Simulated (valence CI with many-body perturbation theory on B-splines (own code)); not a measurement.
# Es36+ in three bases

Computed by valence CI with perturbative core correlation (CI+MBPT): three valence electrons over a frozen Dirac-Fock core [Kr] 4d10 4f14, a basis of 9 s, 9 p, 8 d, 6 f, 3 g, 1 h functions for each j, with the one-electron correlation potential Σ1 (screened to all orders), the two-electron term Σ2, the three-electron term Σ3, Breit, model QED; selected single and double excitations, second order for the rest, scaled by the run's own slope (own B-spline code, finite nucleus).

No measured spectrum was set against this ion. As an estimate, large intervals hold to a few tenths of a per cent, small ones and those within an open d or f shell to about a per cent. The list stops below the first excitations out of the core.

The reference run has the lowest level (5s^2 5p1/2) J=1/2 and an ionisation energy of 1366.46 eV. Its largest variational space holds 4566 state functions.

Levels are named by their leading jj configuration (3d3/2^4 stands for four electrons in 3d with j = 3/2), which in mixed levels can hold well under half, so a name can repeat and another be missing. Letters in brackets count levels of one name in rising energy.

Changed runs:
A. basis 6 s, 6 p, 5 d, 3 f, 1 g
B. basis 5 s, 5 p, 4 d, 2 f

Excitation energies of the reference run in cm⁻¹, and shifts in cm⁻¹:

```
                     Level  Reference       A      B
        (5s 5p1/2^2) J=1/2     665104     -13    +13
        (5s^2 5p3/2) J=3/2     951233     -59   -113
(5s 5p1/2 5p3/2) J=3/2 [a]    1538250    -215   -557
    (5s 5p1/2 5p3/2) J=5/2    1587750     -98   -162
(5s 5p1/2 5p3/2) J=3/2 [b]    1650520    -0.8   +140
    (5s 5p1/2 5p3/2) J=1/2    1656620    -4.8    +92
    Ionisation energy (eV)    1366.46  -0.031  -0.08
```

Run times: 3 timed runs behind this took 58 to 73 s of wall time each, on one thread of Arm Neoverse V2. The hosts were shared with other jobs, which can slow a run.
